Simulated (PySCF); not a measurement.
Species: C₅H₁₀AlO₃ (charge -1).
Structure used (PBE0-D3(BJ)/def2-SVP), in Å, numbered top down from 1:
```
atom  x, y, z in Å
O1    -1.5372    1.4950   -1.4569
C2    -1.7668    1.3273   -0.2471
O3    -2.7723    1.5583    0.4415
C4    -0.6512    0.6046    0.5720
C5    -0.9951   -0.8639    0.7441
C6    -0.6671   -1.4182   -0.6466
C7     0.4821   -0.5296   -1.1422
O8     0.6119    0.5173   -0.1619
Al9    2.3065    0.8181    0.6895
H10   -0.4377    1.1446    1.5043
H11   -0.3595   -1.3307    1.5149
H12   -2.0507   -0.9745    1.0241
H13   -1.5327   -1.2961   -1.3117
H14   -0.3860   -2.4821   -0.6242
H15    0.2453   -0.0510   -2.0992
H16    1.4508   -1.0506   -1.1902
H17    3.3259    0.8068   -0.5648
H18    2.4675   -0.4801    1.6531
H19    2.1297    2.2162    1.4678
```

Computed at PBE0/pcSseg-1 (PySCF, non-relativistic), with Q(17O) = −0.0256 b, Q(27Al) = 0.1466 b: O1, 17O (I = 5/2): χzz = 8.467 MHz, η = 0.341; O3, 17O (I = 5/2): χzz = 8.165 MHz, η = 0.361; O8, 17O (I = 5/2): χzz = 11.93 MHz, η = 0.619; Al9, 27Al (I = 5/2): χzz = 25.31 MHz, η = 0.123.

**Question.** Where would the pure quadrupole (NQR) lines of 17O at O1 fall for the rigid, isolated species?

**Answer.** From the eigenvalues of H = χ/[4I(2I − 1)] × [3Iz² − I(I + 1) + η(Ix² − Iy²)], steps between neighbouring levels, labelled as for η = 0: ±1/2↔±3/2 1.421 MHz, ±3/2↔±5/2 2.485 MHz (carboxylate oxygen).

**Question.** Find the zero-field quadrupole resonance frequencies of 17O at O3.

**Answer.** From the eigenvalues of H = χ/[4I(2I − 1)] × [3Iz² − I(I + 1) + η(Ix² − Iy²)], steps between neighbouring levels, labelled as for η = 0: ±1/2↔±3/2 1.387 MHz, ±3/2↔±5/2 2.390 MHz (carboxylate oxygen).

**Question.** Where would the pure quadrupole (NQR) lines of 17O at O8 fall for the rigid, isolated species?

**Answer.** From the eigenvalues of H = χ/[4I(2I − 1)] × [3Iz² − I(I + 1) + η(Ix² − Iy²)], steps between neighbouring levels, labelled as for η = 0: ±1/2↔±3/2 2.420 MHz, ±3/2↔±5/2 3.363 MHz (oxygen bonded to Al and 2 C).

**Question.** Where would the pure quadrupole (NQR) lines of 27Al at Al9 fall for the rigid, isolated species?

**Answer.** From the eigenvalues of H = χ/[4I(2I − 1)] × [3Iz² − I(I + 1) + η(Ix² − Iy²)], steps between neighbouring levels, labelled as for η = 0: ±1/2↔±3/2 3.858 MHz, ±3/2↔±5/2 7.570 MHz (aluminium bonded to O and 3 H).

In a crystal, neighbours and librations shift these lines. The pcSseg-1 basis has no diffuse functions, a weakness for an anion. With a basis this small, the couplings can be 20 % off.

One conformer stands for the species.

Run time: the PBE0/pcSseg-1 NMR shielding run behind this (19 atoms in its input) took 84 s of wall time on one thread of Arm Neoverse N1, with a peak memory of 0.98 GiB. The host was shared with other jobs.
